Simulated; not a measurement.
Cost and result up the ladder for cis-NiMe2(NCMe)2 (C6H12N2Ni) (21 atoms). Total charge 0; singlet. Geometry: r2SCAN-D4/def2-SVP.

```csv
atom,x (Å),y (Å),z (Å)
Ni1,0.1020,-0.8501,0.2228
C2,-0.8943,-2.2061,1.1643
H3,-0.4984,-2.2820,2.1951
H4,-0.8142,-3.2054,0.7053
H5,-1.9641,-1.9346,1.2275
C6,1.4417,-2.2146,-0.0279
H7,1.4880,-2.9625,0.7794
H8,2.4410,-1.7550,-0.1390
H9,1.2073,-2.7503,-0.9681
N10,1.1104,0.3367,-0.7695
C11,1.7615,1.0325,-1.4415
C12,2.5850,1.8670,-2.2926
H13,2.1199,2.8543,-2.4378
H14,2.7171,1.3953,-3.2794
H15,3.5799,2.0130,-1.8429
N16,-1.2073,0.3990,0.5851
C17,-2.0375,1.1629,0.8800
C18,-3.0763,2.0907,1.2789
H19,-2.8832,3.0930,0.8665
H20,-3.1201,2.1680,2.3770
H21,-4.0585,1.7480,0.9168
```

The program on 4 threads of AMD EPYC 7R13 on a shared host. Times are rough, and most runs start from the orbitals of an earlier one. No level here is sound enough to serve as a yardstick. Binding counts from free atoms at the same level (Ni triplet, C triplet, H doublet, N quartet; other spins of the atoms weren't run), without zero-point energy or a counterpoise term.

The 6-31G sets use Cartesian d functions. B3LYP takes the VWN-RPA correlation.

Run but left out: HF/STO-3G, HF/6-31G, B2PLYP/def2-TZVP, PBE-QIDH/def2-TZVP (restricted singlet, unstable in another Hartree–Fock run and untested here); MP2/def2-SVP (restricted singlet, unstable towards broken spin symmetry).

```csv
level,functions,binding energy per atom (eV),remarks
PBE-D4/def2-TZVP (with forces),365,4.27,restricted SCF unstable in HF
PBE-D4/def2-SVP,203,4.34,restricted SCF unstable in HF
B3LYP-D4/6-31G,125,4.07,restricted SCF unstable in HF
r2SCAN-D4/def2-TZVP,365,4.14,restricted SCF unstable in HF
PBE0-D4/def2-SVP,203,4.17,restricted SCF unstable in HF
PBE0-D4/def2-TZVP (with forces),365,4.11,restricted SCF unstable in HF
```

**Question.** Estimate how long each takes.

**Answer.** PBE-D4/def2-SVP 2.5 s; B3LYP-D4/6-31G 2.5 s; PBE0-D4/def2-SVP 4.2 s; PBE-D4/def2-TZVP (with forces) 5.5 s; r2SCAN-D4/def2-TZVP 9 s; PBE0-D4/def2-TZVP (with forces) 15 s. On shared hardware such times vary by a factor of up to 3.
